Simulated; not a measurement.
The numbers below are computed, except where a source is named.
Task: Coulomb parameter of the 4f shell of the erbium ion Er2+ in the model configuration [Xe] 4f10 5d2, as a second difference U = [E(n + 1) + E(n - 1) - 2 E(n)] / (1)^2 with all orbitals relaxed. "Bare": the charge of the atom changes with n. "Screened": the 5d shell takes up the change at fixed total charge, which measures U(4f,4f) + U(5d,5d) - 2 U(4f,5d). Code: a radial shooting solver on a logarithmic mesh with Libxc functionals. Model: Dirac Kohn-Sham, PBE, spin-unpolarised, spherical densities, point nucleus; open shells are shared between the two j in proportion to 2j + 1. Estimate both.

Result: U(bare) = 18.501 eV, U(screened by 5d) = 5.921 eV.

Cost: 5 timed runs behind this took 0.19 to 0.21 s of wall time each (median 0.2 s), on one thread (processor not recorded).
